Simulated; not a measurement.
**Ligand exchange: C3H8AlF + KSH → C3H9AlS + KF**

Gas-phase species: C3H8AlF `C[CH2][Al]([CH3])[F]`, singlet; KSH `[SH][K]`, singlet; C3H9AlS `C[CH2][Al]([CH3])[SH]`, singlet; KF, singlet. The partners trade F for SH: Al–F and K–SH bonds give way to Al–SH and K–F.

Shapes, held fixed at every level: PBE0-D4/def2-TZVP. Flexible molecules stand in one conformer, not always the lowest. Programs: an electronic-structure code. Electronic energies: no zero-point or thermal term.

| level | kind | ΔE (kJ/mol) | less CCSD(T)/def2-TZVPP |
| --- | --- | --- | --- |
| HF/def2-SVP | Hartree–Fock | +93.2 | +24.6 |
| B3LYP-D4/def2-TZVPP | global hybrid | +57.4 | -11.2 |
| BHLYP-D4/def2-TZVPP | global hybrid | +66.4 | -2.2 |
| PBE0-D4/def2-TZVPP | global hybrid | +54.4 | -14.2 |
| r2SCAN0-D4/def2-TZVPP | global hybrid | +61.9 | -6.7 |
| B2PLYP/def2-TZVPP | double hybrid | +64.7 | -3.9 |
| CCSD/def2-TZVPP | coupled cluster or CI | +72.1 | +3.5 |
| CCSD(T)/def2-TZVPP | coupled cluster or CI | +68.6 | 0.0 |

The highest level, CCSD(T)/def2-TZVPP, gives ΔE = +68.6 kJ/mol; the levels span +54.4 to +93.2. The column of differences is taken from that level and isn't an error. No measured value is set beside it here. Outer-core shells of K are correlated, in sets that cover them unevenly. Sets without diffuse functions underbind ionic bonds of s-block metals.

Cost: 24 timed runs behind this (inputs of 2 to 14 atoms) needed 0.86 s to 4.1 min of wall time each (median 3.5 s), on 2 to 4 threads of AMD EPYC 7R13 or Intel Xeon 6975P-C (where recorded). Some hosts were shared with other jobs. The program was a development build.
